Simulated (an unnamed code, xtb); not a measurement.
**Isomers of C4H9F2In in order of energy**

5 gas-phase structures of C4H9F2In, from a drawn sample of its isomers (lower ones may exist). Each was relaxed with GFN2-xTB; where two conformers were screened, the lower at r2SCAN-D4/def2-SVP is listed:

A. `CC(C)(F)[CH2][InH][F]`, a singlet
B. `CCC[CH2][In]([F])[F]`, a singlet
C. `CC(C)[CH2][In]([F])[F]`, a singlet
D. `CC[C@H](C)[In]([F])[F]`, a singlet
E. `C[C](C)(C)[In]([F])[F]`, a singlet

Problem. Which do you expect lowest at r2SCAN-D4/def2-SVP, and how would the others follow?

Solution. Calculated order at r2SCAN-D4/def2-SVP: C (0.0), B (2.9), D (5.9), E (8.6), A (17.7) kcal/mol.

Energies above the lowest of each column, in kcal/mol; the last columns are at PBE0-D4/def2-SVP geometries and were run for some of them only (a dash: not run or not comparable):

```csv
structure,GFN2-xTB,HF/STO-3G,r2SCAN-D4/def2-SVP,PBE0-D4/def2-SVP,CCSD(T)/def2-SVP + ΔMP2/def2-TZVPP
C,2.1,6.4,0.0,0.0,0.0
B,5.5,6.6,2.9,2.7,3.3
D,3.6,17.3,5.9,–,–
E,0.0,28.4,8.6,–,–
A,28.8,0.0,17.7,–,–
```

CCSD(T)/def2-SVP + ΔMP2/def2-TZVPP puts C lowest of those it was run on; GFN2-xTB picks E, HF/STO-3G picks A. Flexible structures stand in one conformer each, not always the lowest. Frequencies (GFN2-xTB) were run for B, C alone. Atoms past krypton carry core potentials in the def2 sets, without spin–orbit terms. ΔMP2 is the change of the MP2 energy from the smaller to the larger basis.

Over these structures GFN2-xTB departs from r2SCAN-D4/def2-SVP by 5.1 kcal/mol on average once a common shift is removed. The r2SCAN-D4/def2-SVP energy: about 4.8 s on a shared host (unnamed code).

Hardware for the timed runs behind this: 2 threads of Arm Neoverse V2. The machines were shared with other jobs. The unnamed code was a development build.
